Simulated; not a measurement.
The gradient vanishes at this geometry of W(O)F4 (point group C2).

```xyz
6

W     -0.0107     0.0158    -0.0591
O      0.3121    -0.4544     1.7159
F     -1.4438     0.9611    -0.7273
F      0.6740     1.6235     0.6375
F      1.0335    -0.3641    -1.5285
F     -0.5652    -1.7816    -0.0386
```
Charge 0, spin multiplicity 3.

### Question
A frequency calculation with PBE0/def2-TZVP with def2 ECPs, unrestricted as run follows. What does it show?

### Answer
Minimum. Modes (cm⁻¹): 89, 116, 136, 179, 198, 219, 258, 615, 648, 672, 718, 750. Another start of this set ends 1.69 kcal/mol lower at this level (same bonds; that end against this one: sorted bond angles differing by up to 28°; C2v). At this point <S²> = 2.01. Spin–orbit coupling is left out, which matters for heavy atoms. The multiplicity was held at 3; other spin states were not compared, and one may lie lower.
